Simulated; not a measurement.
Reactions of CH4Cl2O2Si, SMILES `CO[Si](O)(Cl)Cl`.

Isolated molecules relaxed with PBE0-D4/def2-TZVP; ΔE leaves out vibrations. CBS: MP2 limit from def2 TZ/QZ plus the TZ coupled-cluster correction, frozen cores. This one scheme is used for every species. Functionals use def2-TZVPP. B3LYP here is the variant with VWN-RPA as its local correlation; programs differ in this. For Ge, Se outer-core shells are correlated without core-valence functions, which leaves a few kJ/mol of doubt a bond. Scalar relativity is left out up to krypton. Each species was taken in one conformer, which may not be the lowest.

| reaction | B3LYP-D4 (kcal/mol) | CCSD/CBS(def2) (kcal/mol) | PBE-D4 (kcal/mol) |
| --- | --- | --- | --- |
| `CO[Si](O)(Cl)Cl` + HCl → `CO[Si](Cl)(Cl)Cl` + H₂O | 4.0 | 3.8 | 2.0 |
| `CO[Si](O)(Cl)Cl` + H₂S → `CO[Si](S)(Cl)Cl` + H₂O | 13.1 | 13.2 | 9.8 |
| `CO[Si](O)(Cl)Cl` + `O[SiH2][SiH](O)F` → `O[SiH2][Si](O)(Cl)Cl` + `CO[SiH](O)F` | -4.6 | -4.4 | -4.3 |
| `CO[Si](O)(Cl)Cl` + H–F → `O[Si](F)(Cl)Cl` + CH₃OH | -6.6 | -6.7 | -6.8 |
| `CO[Si](O)(Cl)Cl` + H₂Se → `CO[Si](Cl)(Cl)[SeH]` + H₂O | 12.9 | 12.4 | 9.6 |
| `CO[Si](O)(Cl)Cl` + `CN[SiH2]O` → `O[SiH2]N[Si](O)(Cl)Cl` + `COC` | 7.2 | 8.1 | 6.6 |
| `CO[Si](O)(Cl)Cl` + NH₃ → `N[Si](O)(Cl)Cl` + CH₃OH | 11.7 | 11.3 | 10.3 |
| `CO[Si](O)(Cl)Cl` + `[CH3][GeH]([Cl])[SeH]` → `O[Si](Cl)(Cl)Cl` + `C[O][GeH]([CH3])[SeH]` | 16.6 | 16.5 | 14.5 |
| `CO[Si](O)(Cl)Cl` + `CO[Si](F)(F)SC` → `CO[Si](F)(F)S[Si](Cl)(Cl)OC` + CH₃OH | 20.5 | 23.0 | 19.0 |
| `CO[Si](O)(Cl)Cl` → Cl₂ + `CO[Si]O` | 119.5 | 124.8 | 116.8 |

(1) Give the CCSD(T)/CBS values in the same order. (Estimate.)

Largest T1 diagnostic: 0.014, for `CO[Si]O`.

Answers

(1) The program gave: 3.3, 12.2, -4.2, -6.1, 11.5, 7.7, 11.4, 15.8, 22.4, 124.3 kcal/mol.

Wall times of runs on species here (2 to 17 atoms): PBE0-D4/def2-TZVPP single point (26 runs), 0.15 to 15 s each on 2 to 4 threads, plus one NVIDIA H100 GPU for 8 of the runs; PBE0-D4/def2-TZVP vibrational analysis (17 runs), 0.8 s to 3.6 min each on 2 to 4 threads. They ran on various AMD EPYC and Arm Neoverse processors (where recorded). Some hosts and some GPUs were shared with other jobs. The program was a development build.
